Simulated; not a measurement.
Ra74+, 14 electrons, occupied as [Ne] 3s2 3p2 (the NIST ground configuration).

Method: Dirac Kohn-Sham, PBE, spin-unpolarised, spherical densities, finite nucleus; open shells fill j = l - 1/2 first; Fermi nuclear charge, rms radius 5.7211 fm; computed with a radial shooting solver on a logarithmic mesh with Libxc functionals.

Energy parts (eV):
part                       energy
total                  -488185.53
kinetic                 615304.24
electron-nucleus      -1136583.17
Hartree                  38535.54
exchange-correlation     -5442.14

Orbitals (lengths in bohr, moments of r in powers of bohr; <r^-3> diverges for s and p1/2; r(max) is where P^2 peaks; r(90%) holds 90 % of the orbital's charge):
orbital  occ.  eigenvalue (eV)  <r^-3>    r(max)       <r^4>  r(90%)
1s1/2       2        -110744.6       -  0.008783   2.471e-07  0.0268
2s1/2       2        -25623.68       -   0.05162  0.00003250  0.0941
2p1/2       2        -25017.30       -   0.03719  0.00001866  0.0817
2p3/2       4        -21868.04   30920   0.04547  0.00003232  0.0939
3s1/2       2        -10359.60       -    0.1396   0.0008910   0.214
3p1/2       2        -10138.17       -    0.1287   0.0007288   0.205
3p3/2       0        -9283.573    9108    0.1432    0.001040   0.223

The highest occupied level is 3p1/2 at -10138.2 eV. The density falls to 0.001 e/bohr^3 at r = 0.45 bohr. Summed over all electrons, <r^2> = 0.1239 bohr^2, which gives a Langevin (diamagnetic) susceptibility term of -0.0982 x 10^-6 cm^3/mol.

The calculation behind this took 0.08 s on one thread (processor not recorded).
